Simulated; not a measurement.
Reaction (formal exchange of groups at a C–N bond): `F[SiH2]NC[SiH3]` + `C#CC` → `C#CCC[SiH3]` + `N[SiH2]F`

Isolated molecules relaxed with PBE0-D4/def2-TZVP; ΔE leaves out vibrations. CCSD(T)/CBS is the MP2 limit (def2-TZVPP, def2-QZVPP) plus CCSD(T) − MP2 in def2-TZVPP, frozen cores. This one scheme is used for every species. Functionals use def2-TZVPP. B3LYP here is the variant with VWN-RPA as its local correlation; programs differ in this. One conformer a species, not always the lowest.

`F[SiH2]NC[SiH3]`:

Z-matrix (Å, degrees):
```
Si
N 1 1.696
F 1 1.605 2 114.7
H 1 1.480 2 107.2 3 118.0
H 1 1.480 2 109.2 3 -117.8
C 2 1.453 1 128.2 3 72.8
H 2 1.009 1 116.6 3 -88.2
Si 6 1.891 2 116.9 1 27.4
H 6 1.098 2 109.8 1 146.9
H 6 1.100 2 112.0 1 -95.7
H 8 1.486 6 111.7 2 -63.2
H 8 1.485 6 111.6 2 59.4
H 8 1.487 6 105.9 2 178.3
```

`C#CC`:

```xyz
7

C    -1.632    0.391   -0.274
C    -0.480    0.115   -0.081
C     0.911   -0.218    0.153
H    -2.653    0.635   -0.445
H     1.016   -1.265    0.448
H     1.506   -0.060   -0.750
H     1.332    0.402    0.948
```

`C#CCC[SiH3]`:

Cartesian coordinates in Å:
```
C -1.471 0.211 2.785
C -0.706 -0.038 1.893
C 0.198 -0.320 0.791
C -0.267 0.298 -0.533
Si 0.891 -0.057 -1.969
H -2.144 0.427 3.580
H 1.196 0.052 1.049
H 0.298 -1.406 0.685
H -1.265 -0.076 -0.782
H -0.366 1.382 -0.418
H 0.379 0.574 -3.214
H 2.249 0.478 -1.681
H 1.007 -1.525 -2.187
```

`N[SiH2]F`:

Cartesian coordinates in Å:
```
N -0.249 -0.620 -0.807
Si 0.212 0.453 0.422
F -0.308 0.057 1.887
H 0.211 -1.505 -0.942
H -1.177 -0.619 -1.195
H -0.378 1.777 0.128
H 1.689 0.457 0.505
```

Is it downhill or uphill in electronic energy at CCSD(T)/CBS, and by how much? (An estimate is asked.)

The program gave: Downhill: ΔE = -11.5 kcal/mol.

What do these levels give: ωB97X-V, PBE, B3LYP, MP2/def2-TZVPP, SCS-MP2/def2-TZVPP, CCSD/CBS(def2)? (Estimate.)

Computed: ωB97X-V -10.3, PBE -10.2, B3LYP -10.7, MP2/def2-TZVPP -12.4, SCS-MP2/def2-TZVPP -11.9, CCSD/CBS(def2) -11.6 kcal/mol.

Largest T1 diagnostic among the species: 0.011.

The D4 term adds +1.1 kcal/mol with B3LYP and +0.6 kcal/mol with PBE0; it sums over pairs of atoms, weighted by their polarisabilities, and B3LYP, whose exchange is more repulsive, gets the larger term.

Wall times of runs on species here (7 to 13 atoms): PBE0-D4/def2-TZVPP single point (4 runs), 0.75 to 2.8 s each; wB97X-V/def2-TZVPP single point (4 runs), 2.1 to 7.5 s each; PBE0-D4/def2-TZVP relaxation (4 runs), 4.9 to 19 s each; MP2/def2-QZVPP single point (3 runs), 8.5 to 27 s each; PBE0-D4/def2-TZVP vibrational analysis (2 runs), 21 to 43 s each; CCSD(T)/def2-TZVPP single point (4 runs), 7 s to 2.8 min each. They ran on 2 to 4 threads of various Arm Neoverse and Intel Xeon processors (where recorded). Some hosts were shared, and the program was a development build.
